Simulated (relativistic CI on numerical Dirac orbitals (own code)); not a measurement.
**Line list: Forbidden lines, Lv LXXXVII**

Method of calculation: Dirac-Coulomb-Breit CI, separate exchange-only KLI orbitals for each configuration, QED by a radiative potential, unscaled Slater integrals (own radial code, finite nucleus).

Configurations in the expansion (outside the closed core [Ar]): 3d10.4s2, 3d10.4s.4p, 3d10.4p2, 3d10.4s.4d, 3d10.4s.4f, 3d10.4d2, 3d10.4f2, 3d10.4p.4d, 3d10.4p.4f, 3d10.4d.4f, 3d10.4s.5s, 3d10.4s.5p, 3d10.4s.5d, 3d10.4s.5f, 3d10.4s.5g, 3d9.4s2.4p, 3d10.4s.6s, 3d10.4s.6p, 3d10.4s.6d, 3d10.4s.6f, 3d9.4s2.4d, 3d10.4s.7s, 3d9.4s2.4f, 3d9.4s2.5s, 3d9.4s2.5p, 3d9.4s2.5d. Double excitations out of closed p, d and f shells are left out; levels of such configurations are missing from the list, as are those of other unlisted configurations, and high levels can miss mixing partners. These lack a partner that the ground configuration has and come out too high: 3d9.4s2.4p, 3d9.4s2.4d, 3d9.4s2.4f, 3d9.4s2.5s, 3d9.4s2.5p.

```csv
λ vac (Å),Lower,Upper,Type,A (s⁻¹),E lower (eV),E upper (eV)
1.8836,3d10.4s2 1S_0 [1],3d9.4s2.4d 3D_2 [159],E2,2.06e+11,0.00,6582.47
1.9377,3d10.4s2 1S_0 [1],3d9.4s2.4f 1D°_2 [149],M2,9.77e+10,0.00,6398.66
2.0559,3d10.4s2 1S_0 [1],3d9.4s2.4d 1D_2 [130],E2,7.42e+11,0.00,6030.73
2.6589,3d10.4s.4p 3P°_2 [5],3d9.4s2.4p 3D°_2 [137],E2,9.58e+10,1400.79,6063.77
2.6599,3d10.4s.4d 3D_3 [12],3d9.4s2.4d 3F_3 [160],E2,8.21e+10,1924.51,6585.69
2.6620,3d10.4s.4p 3P°_2 [5],3d9.4s2.4p 3F°_3 [135],E2,5.57e+10,1400.79,6058.37
2.6688,3d10.4s.4f 3F°_2 [17],3d9.4s2.4f 3H°_4 [161],E2,8.74e+10,2239.58,6885.25
2.6718,3d10.4s.4f 1F°_3 [20],3d9.4s2.4f 3H°_5 [166],E2,9.10e+10,2315.77,6956.23
2.6732,3d10.4s.4d 1D_2 [13],3d9.4s2.4d 3G_4 [158],E2,8.94e+10,1940.00,6578.01
2.6763,3d10.4s.4p 3P°_1 [3],3d9.4s2.4p 3F°_2 [105],E2,7.95e+10,210.02,4842.63
2.6790,3d10.4s.4p 1P°_1 [6],3d9.4s2.4p 3F°_3 [135],E2,8.40e+10,1430.28,6058.37
3.0173,3d10.4s.4p 3P°_2 [5],3d9.4s2.4p 3D°_3 [114],E2,6.09e+10,1400.79,5509.84
3.0192,3d10.4s.4d 3D_3 [12],3d9.4s2.4d 3F_4 [131],E2,6.76e+10,1924.51,6031.03
3.0245,3d10.4s.4p 3P°_2 [5],3d9.4s2.4p 3F°_4 [111],E2,1.00e+11,1400.79,5500.12
3.0275,3d10.4s.4p 3P°_0 [2],3d9.4s2.4p 3P°_2 [76],E2,7.76e+10,193.48,4288.68
3.0278,3d10.4s.4d 3D_3 [12],3d9.4s2.4d 3G_5 [128],E2,1.02e+11,1924.51,6019.38
3.0323,3d10.4s.4f 3F°_4 [19],3d9.4s2.4f 3H°_6 [148],E2,9.80e+10,2305.82,6394.65
3.0344,3d10.4s.4f 3F°_3 [18],3d9.4s2.4f 3H°_5 [141],E2,9.66e+10,2243.42,6329.40
3.0390,3d10.4s.4p 3P°_1 [3],3d9.4s2.4p 3F°_3 [77],E2,9.85e+10,210.02,4289.79
6.0974,3d10.4s.4p 3P°_1 [3],3d10.4s.4f 3F°_3 [18],E2,4.68e+10,210.02,2243.42
```

Terms are leading LS components. Brackets give the number of a level in order of energy, since labels repeat. The list gives strong lines, with weight on those to low levels, among the lowest 194 of 202 levels, so that lines to higher ones, which can be the strongest, are missing. Levels whose partners in the same complex of configurations lie outside the list can be far off, and so can their lines. Rates are taken at the computed energies, electric ones in the length gauge.

At this charge energies of transitions that change n are usually good to better than 1 %, and those within a shell (Δn = 0) to a few per cent.

LS names give the leading component of a level, which can be under half, so a name can repeat, a term be missing and a line seem to break the LS rules.

Cost: the calculation behind this took 1.9 s of wall time on one thread of Arm Neoverse V2. The host was shared with other jobs.
